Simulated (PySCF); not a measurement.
cyclobutene (C₄H₆), SMILES C1C=CC1.

The structure is a stationary point at B3LYP-D3(BJ)/def2-SVP.

Two levels are set side by side: TDA-PBE/def2-SVPD (PySCF) and TDA-ωB97X/def2-SVPD (PySCF). Vertical, same geometry. The lowest singlet is HOMO→LUMO+1 100 % with PBE and HOMO→LUMO+1 84 %, HOMO→LUMO+3 13 % with the other functional; states are paired by order. Differences are taken from unrounded values.

```csv
quantity,TDA-ωB97X,TDA-PBE,TDA-PBE minus TDA-ωB97X
lowest singlet excitation (eV),7.59,6.49,-1.10
lowest triplet excitation (TDA) (eV),4.31,4.34,0.03
first bright state (f over 0.05) (eV),7.64,7.49,-0.16
its oscillator strength,0.32,0.25,-0.07
```

A lower first singlet is the usual sign of a functional without exact exchange. Differences between two approximate levels are no errors against the true value.

Rough cost on one machine, each run with all the roots and properties that it gave: TDA-ωB97X against TDA-PBE about 3 times.
